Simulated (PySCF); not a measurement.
Someone meant to run PBE0/def2-TZVP, TDA run with PySCF on H3P, triplet, at a GFN2-xTB geometry (a higher spin typed on purpose: for a closed-shell molecule this is an excited state).

Here is a job for PySCF.
```python
from pyscf import gto, scf, dft, tdscf

mol = gto.M(
    atom='''
P    -0.078310    0.007660    0.019735
H     0.106105    1.503735    0.022361
H     1.261562   -0.123408   -0.317918
H    -0.193010   -1.495233   -0.000461
''',
    basis='sto-3g',
    charge=0,
    spin=2,
    verbose=3,
)

mf = dft.UKS(mol)
mf.xc = 'pbe0'
mf.kernel()
td = mf.TDA()
td.nstates = 5
td.kernel()
td.analyze()
```

It wrote (shortened):

```
converged SCF energy = -338.957007122596  <S^2> = 2.0084654  2S+1 = 3.0056383
Excitation energies (eV)
[5.76753084 6.7450651  8.39546948 8.54713555 9.62678286]

** Excitation energies and oscillator strengths **
Excited State   1:      5.76753 eV    214.97 nm  f=0.0156
Excited State   2:      6.74507 eV    183.81 nm  f=0.0000
Excited State   3:      8.39547 eV    147.68 nm  f=0.0077
Excited State   4:      8.54714 eV    145.06 nm  f=0.0024
Excited State   5:      9.62678 eV    128.79 nm  f=0.0268
```

Q: What went wrong, and how is it mended?

A: A minimal basis was used for excited states. The run ends without an error and gives excitation energies of 5.77, 6.75, 8.40, 8.55, 9.63 eV, where the correct input gives 4.37, 4.77, 5.55, 6.31, 6.41 eV. Mend: def2-TZVP.
```diff
 ''',
-    basis='sto-3g',
+    basis='def2-tzvp',
     charge=0,
```
